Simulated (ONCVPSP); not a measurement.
# Building the ONCV potential for scandium (PBEsol, scalar-relativistic).

* Element: scandium
* Generator: ONCVPSP 4.0.1
* Type: optimised norm-conserving Vanderbilt (ONCV)
* Functional: PBEsol
* Relativity: scalar-relativistic
* Frozen core: [Ne]
* Valence charge: 11
* Reference configuration: 3s2 3p6 3d1 4s2
* Partial waves: 3s+4s: rc 1.95 bohr, ncon 3, nbas 6, qcut 5.4 1/bohr, 2 projectors; 3p: rc 1.10 bohr, ncon 4, nbas 7, qcut 7.7 1/bohr, 2 projectors, debl 2.1 Ha; 3d: rc 2.60 bohr, ncon 5, nbas 9, qcut 6.7 1/bohr, 2 projectors, debl 2.6 Ha
* Local potential: polynomial inside 0.80 bohr (lpopt 2, dvloc0 1 Ha)
* Core correction: Teter function, fcfact 2.25, rcfact 1.75

All-electron outer shells of the reference configuration (PBEsol, scalar-relativistic, ld1.x):

```
shell  level (eV)  outermost node (bohr)  outermost maximum (bohr)
   2p     -387.95                      –                      0.23
   3s      -54.88                   0.42                      0.92
   3p      -33.55                   0.39                      0.97
   4s       -4.19                   1.33                      3.10
   3d       -3.25                      –                      1.10
```

Estimate the cutoffs (Ha) at which the residual kinetic energy of the hardest occupied pseudo-wave falls to 1 and 0.1 mHa per electron.

26 Ha and 95 Ha.

What does a ghost test show?

No bound ghost flagged; no localised positive-energy state flagged.

Which valence shell sets the plane-wave cutoff?

3p: 26 Ha for 1 mHa per electron, against 16 Ha for 3d.

Its largest configuration-test error is -4.5 meV (3s2 3p6 3d1 4s0). 1 of 4 tests not solved or not reliable.

Time and hardware: the ONCVPSP run behind this took 2.9 s of wall time on one thread (processor not recorded).
